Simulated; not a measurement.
At36+, configuration [Kr] 4d10 4f3. All-electron calculation, scalar-relativistic Kohn-Sham, exchange-only LDA, spin-polarised, spherical densities, point nucleus; open shells are filled with parallel spins first (spin-orbit coupling, left out, can overturn this in heavy ions). Program: a radial shooting solver on a logarithmic mesh with Libxc functionals.

Unscreened Slater integrals over Kohn-Sham orbitals (hartree). They are taken over the spin-up orbitals.

integral,value
"F0(4f,4f)",2.6146
"F2(4f,4f)",1.3929
"F4(4f,4f)",0.91110
"F6(4f,4f)",0.66731
"F0(4f,4d)",2.5029
"F2(4f,4d)",1.2510
"F4(4f,4d)",0.81346
"G1(4f,4d)",1.2991
"G3(4f,4d)",0.89210
"G5(4f,4d)",0.65427
"F0(4f,4p)",2.5150
"F2(4f,4p)",1.2742
"G2(4f,4p)",1.0233
"G4(4f,4p)",0.74814
"F0(4f,4s)",2.5847
"G3(4f,4s)",0.92189
"F0(4d,4d)",2.4447
"F2(4d,4d)",1.2472
"F4(4d,4d)",0.84747
"F0(4d,4p)",2.4529
"F2(4d,4p)",1.2589
"G1(4d,4p)",1.5730
"G3(4d,4p)",1.0042
"F0(4d,4s)",2.5114
"G2(4d,4s)",1.2549
"F0(4p,4p)",2.4673
"F2(4p,4p)",1.2868
"F0(4p,4s)",2.5254
"G1(4p,4s)",1.7012
"F0(4s,4s)",2.5901

Derived for the open shells (J is the average intra-shell exchange parameter used in DFT+U). 4f: F4/F2 = 0.654, F6/F2 = 0.479, J = (286 F2 + 195 F4 + 250 F6)/6435 = 0.1154 hartree.

Time and hardware: the calculation behind this took 0.23 s of wall time on one thread (processor not recorded).
